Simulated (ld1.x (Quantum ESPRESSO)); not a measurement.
## Plane-wave convergence, PAW potential for As (Z = 33)

- Element: As
- Generator: ld1.x (Quantum ESPRESSO) 7.5
- Type: PAW
- Functional: PBEsol
- Relativity: scalar-relativistic
- Frozen core: [Ne] 3s2
- Valence charge: 21
- Reference configuration: 3p6 3d10 4s2 4p3
- Partial waves: 4s (bound): rcut 1.96, rcutus 2.20 bohr; 4s channel at 3.5 Ry: rcut 1.96, rcutus 2.20 bohr; 3p (bound): rcut 1.16, rcutus 1.28 bohr; 4p (bound): rcut 1.16, rcutus 1.28 bohr; 3d (bound): rcut 1.10, rcutus 1.46 bohr; 3d channel at -0.8 Ry: rcut 1.10, rcutus 1.46 bohr
- Local potential: all-electron potential smoothed inside 1.78 bohr (lloc = -2)
- Core correction: Bessel-smoothed model core, default radius (core density twice the valence density)
- Augmentation charge: BESSEL, radius 0.92 bohr

The pseudo-atom Hamiltonian at the reference potential is diagonalised in spherical Bessel functions j_l(qr) that vanish at 20 bohr, with q² up to the cutoff. All-electron valence levels (Ry): 4s -1.0659, 3p -9.8096, 4p -0.3819, 3d -2.9872.

Task: How do the lowest levels (Ry) of each channel move with the cutoff, and are there ghosts?

Result:

```
cutoff (Ry)     s #1     s #2     p #1     p #2    p #3     d #1    d #2    f #1    f #2  Σ f·Δε (mRy)
          8  -1.0652  -0.0291  -2.0141  -0.0709  0.0533  -0.9947  0.0649  0.1132  0.2406       67633.4
         15  -1.0659  -0.0292  -7.6482  -0.3201  0.0310  -2.3449  0.0637  0.1132  0.2406       19577.1
         25  -1.0659  -0.0293  -9.4266  -0.3740  0.0284  -2.8694  0.0633  0.1132  0.2406        3500.5
         40  -1.0659  -0.0293  -9.7865  -0.3817  0.0280  -2.9801  0.0631  0.1132  0.2406         210.2
         55  -1.0659  -0.0293  -9.8082  -0.3818  0.0280  -2.9866  0.0630  0.1132  0.2406          14.9
         80  -1.0659  -0.0293  -9.8093  -0.3819  0.0280  -2.9870  0.0625  0.1132  0.2406           3.8
        110  -1.0659  -0.0293  -9.8095  -0.3819  0.0280  -2.9871  0.0625  0.1132  0.2406           1.3
        160  -1.0659  -0.0293  -9.8096  -0.3819  0.0280  -2.9872  0.0625  0.1132  0.2406           0.3
        400  -1.0659  -0.0293  -9.8096  -0.3819  0.0280  -2.9872  0.0625  0.1132  0.2406           0.0
```

Result: no extra level below or beside the all-electron valence levels (s, p, d, f tested); 10 mRy is reached at 70 Ry and 1 mRy at 120 Ry.

Test run stopped at test 3 of 7 (negative rho).

Time and hardware: the run behind this needed 1.6 s on one thread (processor not recorded).
